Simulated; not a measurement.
Results of a calculation; reference values are marked as such.
Species: At LXXII. Configuration: [Ne] 3s2 3p2. Level of theory: Dirac Kohn-Sham, PBE, spin-unpolarised, spherical densities, finite nucleus; open shells fill j = l - 1/2 first; Fermi nuclear charge, rms radius 5.5391 fm (a radial shooting solver on a logarithmic mesh with Libxc functionals).

Unscreened Slater integrals over Kohn-Sham orbitals (eV). Large and small components are both included. Empty in this configuration: 3p3/2.

integral,value
"F0(3p1/2,3p1/2)",171.39
"F0(3p1/2,3s1/2)",164.68
"G1(3p1/2,3s1/2)",100.45
"F0(3p1/2,2p3/2)",222.74
"G2(3p1/2,2p3/2)",24.784
"F0(3p1/2,2p1/2)",231.18
"G0(3p1/2,2p1/2)",27.717
"F0(3p1/2,3p3/2)",163.11
"G2(3p1/2,3p3/2)",76.729
"F0(3s1/2,3s1/2)",159.43
"F0(3s1/2,2p3/2)",207.49
"G1(3s1/2,2p3/2)",21.650
"F0(3s1/2,2p1/2)",213.89
"G1(3s1/2,2p1/2)",22.224
"F0(3s1/2,3p3/2)",157.64
"G1(3s1/2,3p3/2)",101.22
"F0(2p3/2,2p3/2)",410.71
"F2(2p3/2,2p3/2)",195.42
"F0(2p3/2,2p1/2)",442.40
"G2(2p3/2,2p1/2)",187.58
"F0(2p3/2,3p3/2)",206.64
"F2(2p3/2,3p3/2)",55.404
"G0(2p3/2,3p3/2)",22.412
"G2(2p3/2,3p3/2)",24.642
"F0(2p1/2,2p1/2)",485.70
"F0(2p1/2,3p3/2)",213.39
"G2(2p1/2,3p3/2)",23.869
"F0(3p3/2,3p3/2)",156.31
"F2(3p3/2,3p3/2)",77.255

Time and hardware: the run behind this took 0.04 s of wall time on one thread (processor not recorded).
